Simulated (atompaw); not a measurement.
# PBE PAW (atompaw) dataset for Ag (Z = 47), scalar-relativistic all-electron reference.

The input file (atompaw 4.2.0.5):

```
Ag 47
GGA-PBE scalarrelativistic loggrid 1500 logderivrange -6 5 276
5 5 4 0 0 0
5 0 1
5 1 0
0 0 0
c
c
c
c
v
c
c
v
v
c
v
2
2.10 1.95 1.90 1.50
y
0.25
n
n
y
2.2
n
custom rrkj vanderbiltortho besselshape
3 0 troulliermartins
2.10
2.10
1.40
1.70
2.10
2.10
PWSCFOUT
UPFDX 0.0125d0 UPFXMIN -7.d0 UPFZMESH 47.d0
END
```

Command:

```bash
atompaw < Ag.input > Ag.log
```

The program printed (summary file):

```
Completed calculations for Ag (AE)

 Exchange-correlation type: GGA, Perdew-Burke-Ernzerhof

 Radial integration grid is logarithmic
 r0 =   1.8425370E-04 h =   8.6599239E-03   n =      1500 rmax =   8.0000000E+01

 Scalar relativistic calculation

 AEatom converged in  31 iterations
   nz     =  47.00
   delta  =       1.923919166737E-15

 All Electron Orbital energies:
  n  l      occupancy      energy
  1  0      2.0000000E+00 -1.8617536E+03
  2  0      2.0000000E+00 -2.7411531E+02
  3  0      2.0000000E+00 -5.0252301E+01
  4  0      2.0000000E+00 -6.9861777E+00
  5  0      1.0000000E+00 -3.2376010E-01
  2  1      6.0000000E+00 -2.4586873E+02
  3  1      6.0000000E+00 -4.0974988E+01
  4  1      6.0000000E+00 -4.3046156E+00
  5  1      0.0000000E+00 -5.4127496E-02
  3  2      1.0000000E+01 -2.6347600E+01
  4  2      1.0000000E+01 -5.4708985E-01

 Total energy
   Total                    :   -10632.06975546532522

 ---
 Completed calculations for Ag (SC)

 Exchange-correlation type: GGA, Perdew-Burke-Ernzerhof

 Radial integration grid is logarithmic
 r0 =   1.8425370E-04 h =   8.6599239E-03   n =      1500 rmax =   8.0000000E+01

 Scalar relativistic calculation

 SCatom converged in   6 iterations
   nz     =  47.00
   delta  =       9.736545564304E-17

 Valence Electron Orbital energies:
  n  l      occupancy      energy
   5  0      1.0000000E+00 -3.2376010E-01
   4  1      6.0000000E+00 -4.3046156E+00
   5  1      0.0000000E+00 -5.4127497E-02
   4  2      1.0000000E+01 -5.4708986E-01

 Total energy
   Total                    :   -10632.06975550166862
   Valence                  :     -490.53418394105438

 PAW parameters:
       lmax =            2
         rc =    2.1059642186491430
        irc =         1080
   rc_shape =    1.9649911787344434
    rc_vloc =    1.9145938598237779
    rc_core =    1.5023059686913971
   Vloc: Norm-conserving Troullier-Martins with l= 3;e=   0.0000E+00
   Projector type: RRKJ pseudization + Vanderbilt ortho.
   Bessel compensation charge shape zeroed at   1.9650E+00

 Number of basis functions     6
 No.   n  nodes  l      Energy         Cp coeff         Occ
  1    5    4    0   -0.3237601E+00  0.1078034E+04  0.1000000E+01
  2  999    5    0    0.2500000E+00  0.2540042E+03  0.0000000E+00
  3    4    2    1   -0.4304616E+01 -0.1283126E+01  0.6000000E+01
  4    5    3    1   -0.5412750E-01 -0.9993034E+01  0.0000000E+00
  5    4    1    2   -0.5470899E+00  0.8811139E+00  0.1000000E+02
  6  999    2    2    0.2200000E+01 -0.5315152E+00  0.0000000E+00

 Eigenvalues of overlap operator (in the basis of projectors):
    1        1.91910553E-01
    2        1.17083255E+00
    3        2.05937879E+00
    4        4.92750757E+01
    5        7.64251883E+02
    6        1.14265222E+04

 Orbital leakage outside PAW augmentation regions
   orb  is_core?  %out_of_sphere
   1 0    T          -0.00
   2 0    T           0.00
   3 0    T           0.00
   4 0    T           0.26
   5 0    F          80.95
   2 1    T           0.00
   3 1    T           0.00
   4 1    F           0.97
   5 1    F          96.27
   3 2    T           0.00
   4 2    F          13.93

 Summary of PAW energies
   Total valence energy     :   -490.53422107406186
   Smooth energy            :     24.14162895144343
   One center               :   -514.67585002550527
   Smooth kinetic           :     63.47391659768196
   Vloc energy              :    -38.21053331841055
   Smooth exch-corr         :    -18.23918308557147
   One-center xc            :   -279.92686142943916
```

Note: ghost state, extra bound levels that the all-electron valence spectrum of the same l lacks: s at -101.9 eV. A true bound ghost makes a file unfit for plane-wave use.

The run took about 4.8 s on one core of a shared server CPU.
